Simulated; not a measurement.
Stretching the B1–H2 bond in BClH2 (SMILES BCl) (multiplicity 1 held, fragments rigid). Energies count from the point at 1.185 Å.
Geometry at that point (charge 0, multiplicity 1):
```xyz
4

B     -0.01675    -0.39901    -1.11834
H     -1.06560    -0.49000    -1.66306
H      1.01635    -0.68324    -1.62530
Cl     0.00782     0.18637     0.52236
```

Signs of static correlation in cc-pV(D+d)Z, with CASSCF(2,2), from runs.

```json
[
 {"R (Å)": "0.948", "T1 of restricted CCSD": "0.013", "⟨S²⟩ of UHF": "0.000", "largest double amplitude of restricted CCSD": "0.037", "weight of the CASSCF reference in MRCISD": "0.913", "CASSCF natural occupations": "1.99 0.01"},
 {"R (Å)": "1.067", "T1 of restricted CCSD": "0.013", "⟨S²⟩ of UHF": "0.000", "largest double amplitude of restricted CCSD": "0.037", "weight of the CASSCF reference in MRCISD": "0.913", "CASSCF natural occupations": "1.99 0.01"},
 {"R (Å)": "1.185", "T1 of restricted CCSD": "0.013", "⟨S²⟩ of UHF": "0.000", "largest double amplitude of restricted CCSD": "0.037", "weight of the CASSCF reference in MRCISD": "0.913", "CASSCF natural occupations": "1.98 0.02"},
 {"R (Å)": "1.304", "T1 of restricted CCSD": "0.013", "⟨S²⟩ of UHF": "0.000", "largest double amplitude of restricted CCSD": "0.037", "weight of the CASSCF reference in MRCISD": "0.913", "CASSCF natural occupations": "1.98 0.02"},
 {"R (Å)": "1.422", "T1 of restricted CCSD": "0.013", "⟨S²⟩ of UHF": "0.000", "largest double amplitude of restricted CCSD": "0.037", "weight of the CASSCF reference in MRCISD": "0.913", "CASSCF natural occupations": "1.97 0.03"},
 {"R (Å)": "1.600", "T1 of restricted CCSD": "0.014", "⟨S²⟩ of UHF": "0.000", "largest double amplitude of restricted CCSD": "0.065", "weight of the CASSCF reference in MRCISD": "0.913", "CASSCF natural occupations": "1.95 0.05"},
 {"R (Å)": "1.778", "T1 of restricted CCSD": "0.015", "⟨S²⟩ of UHF": "0.000", "largest double amplitude of restricted CCSD": "0.112", "weight of the CASSCF reference in MRCISD": "0.913", "CASSCF natural occupations": "1.92 0.08"},
 {"R (Å)": "2.074", "T1 of restricted CCSD": "0.019", "⟨S²⟩ of UHF": "0.451", "largest double amplitude of restricted CCSD": "0.202", "weight of the CASSCF reference in MRCISD": "0.913", "CASSCF natural occupations": "1.85 0.15"},
 {"R (Å)": "2.371", "T1 of restricted CCSD": "0.027", "⟨S²⟩ of UHF": "0.756", "largest double amplitude of restricted CCSD": "0.303", "weight of the CASSCF reference in MRCISD": "0.913", "CASSCF natural occupations": "1.74 0.26"},
 {"R (Å)": "2.726", "T1 of restricted CCSD": "(withheld)", "⟨S²⟩ of UHF": "0.909", "largest double amplitude of restricted CCSD": "0.437", "weight of the CASSCF reference in MRCISD": "0.913", "CASSCF natural occupations": "1.56 0.44"},
 {"R (Å)": "3.200", "T1 of restricted CCSD": "(withheld)", "⟨S²⟩ of UHF": "0.977", "largest double amplitude of restricted CCSD": "0.619", "weight of the CASSCF reference in MRCISD": "0.913", "CASSCF natural occupations": "1.33 0.67"},
 {"R (Å)": "3.793", "T1 of restricted CCSD": "0.074", "⟨S²⟩ of UHF": "0.999", "largest double amplitude of restricted CCSD": "0.796", "weight of the CASSCF reference in MRCISD": "0.913", "CASSCF natural occupations": "1.15 0.85"}
]
```

Some entries are withheld; supply them.


- 2.726, T1 of restricted CCSD: 0.039
- 3.200, T1 of restricted CCSD: 0.058

Doubts at one or more of the structures used: a restricted determinant that unrestricted orbitals would lower (R-CCSD(T)/cc-pV(D+d)Z); other coupled-cluster roots lie near (R-CCSD(T)/cc-pV(D+d)Z); T1 above 0.05 (R-CCSD(T)/cc-pV(D+d)Z, U-CCSD(T)/cc-pV(D+d)Z); a spin-contaminated determinant (U-CCSD(T)/cc-pV(D+d)Z).
